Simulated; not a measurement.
Two isomers of C2H8ClNSi: A = `CN[SiH2]CCl`, B = `C[SiH](Cl)CN`.

Isolated molecules relaxed with PBE0-D4/def2-TZVP; ΔE leaves out vibrations. CCSD(T)/CBS is the MP2 limit (def2-TZVPP, def2-QZVPP) plus CCSD(T) − MP2 in def2-TZVPP, frozen cores. Functionals use def2-TZVPP. One conformer a species, not always the lowest.

(1) Which is lower in electronic energy at CCSD(T)/CBS, and by how much? (Estimate.)

(2) Give E(B) − E(A) in kJ/mol with HF/def2-TZVPP, PBE0-D4, CCSD/def2-TZVPP, ωB97M-V, PBE-D4, MP2/def2-TZVPP, B2PLYP. (An estimate is asked.)

Largest T1 diagnostic: 0.010.

Answers

(1) The program gave: B, by 120.6 kJ/mol.

(2) The program gave: HF/def2-TZVPP -112.9, PBE0-D4 -123.8, CCSD/def2-TZVPP -118.6, ωB97M-V -123.0, PBE-D4 -121.3, MP2/def2-TZVPP -123.6, B2PLYP -117.7. None reverses the order clearly.

In def2-TZVPP, CCSD(T) changes the Hartree–Fock value by −5.8 kJ/mol (the triples alone add −0.1 kJ/mol) and MP2 changes it by −10.7 kJ/mol.

Wall-clock times of runs on species here (13 atoms): PBE-D4/def2-TZVPP single point (2 runs), 2.7 to 3.4 s each; CCSD(T)/def2-TZVPP single point (2 runs), 3.6 to 4.4 min each. They ran on 4 threads of Arm Neoverse V1 or Arm Neoverse V2. The hosts were shared, and the program was a development build.
